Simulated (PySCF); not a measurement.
Geometry (Å), atoms numbered from 1 in this order:
```xyz
20

Si    3.2713   -0.4926    0.2647
O     1.7576   -0.7252   -0.2461
C     0.6490    0.1407   -0.1822
C    -0.1706   -0.0458   -1.4675
O    -1.3260    0.7505   -1.5149
C    -2.3688    0.3279   -0.6655
C    -2.0973    0.5967    0.8173
Si   -0.4622   -0.2302    1.3317
H     3.3347   -0.3447    1.7234
H     3.8662   -1.7263   -0.2199
H     3.8589    0.7124   -0.3309
H     0.9956    1.1822   -0.1589
H    -0.4270   -1.1110   -1.5722
H     0.4290    0.2483   -2.3346
H    -3.2462    0.8880   -1.0023
H    -2.5617   -0.7448   -0.8202
H    -2.0395    1.6758    0.9652
H    -2.9426    0.2370    1.4021
H     0.0959    0.3545    2.5528
H    -0.6212   -1.6829    1.4546
```

Computed data (PySCF): GFN2-xTB structure, GIAO PBE0/pcSseg-1 shieldings. Relativity neglected, in vacuum, one computed conformer, rapidly exchanging positions averaged.

Shifts are taken against calculated references (same method and geometry level): ¹³C (σ = 186.93 ppm) and ¹H (σ = 31.72 ppm) and ²⁹Si (σ = 349.16 ppm) vs TMS; H2O for ¹⁷O (σ = 336.08 ppm).

```csv
atoms,nucleus,count,Hirshfeld charge,δ (ppm)
Si1,²⁹Si,1,0.38,-38.6
H18,¹H,1,0.04,0.67
C6,¹³C,1,0.00,71.4
C7,¹³C,1,-0.17,12.6
H12,¹H,1,0.03,3.47
H14,¹H,1,0.04,?
H20,¹H,1,-0.08,4.06
C3,¹³C,1,-0.04,?
H13,¹H,1,0.03,3.37
H16,¹H,1,0.03,3.39
H19,¹H,1,-0.08,4.46
O5,¹⁷O,1,-0.14,53.2
H9/H10/H11,¹H,3,-0.08,?
C4,¹³C,1,-0.01,?
H17,¹H,1,0.04,1.06
O2,¹⁷O,1,-0.22,?
H15,¹H,1,0.05,4.47
Si8,²⁹Si,1,0.33,?
```

Question: Estimate the values marked ?.

Answer: 
- C4: 78.0 ppm, sp3 CH2 bonded to O; deshielded by the electronegative neighbour
- C3: 63.0 ppm, sp3 CH bonded to O and Si; pulled downfield by the heteroatom
- H9/H10/H11: 4.90 ppm, hydrogen on a silicon bonded to O
- H14: 4.47 ppm, hydrogen on an sp3 CH2 bonded to O; its carbon carries O, which withdraws density
- Si8: -50.6 ppm, silicon bonded to 2 C, 2 H, in a 6-membered ring
- O2: 6.7 ppm, oxygen bonded to C, Si

Shifts are as computed. Against solution values, carbons near 30 ppm lie about +3 ppm off and those near 130 ppm about +5 ppm. Of 1211 compounds with measured shifts, 218 miss one by over three times the rms of a fit or turn the order of signals round; such compounds aren't used in these exercises. Experimental scales use liquid or dissolved standards, which lie at an offset from isolated H2O (liquid H2O: subtract about 36 ppm).

The PBE0/pcSseg-1 NMR shielding run behind this (20 atoms in its input) took 2 min of wall time on one thread of Intel Xeon at 2.5 GHz, with a peak memory of 1 GiB. The host was shared with other jobs.
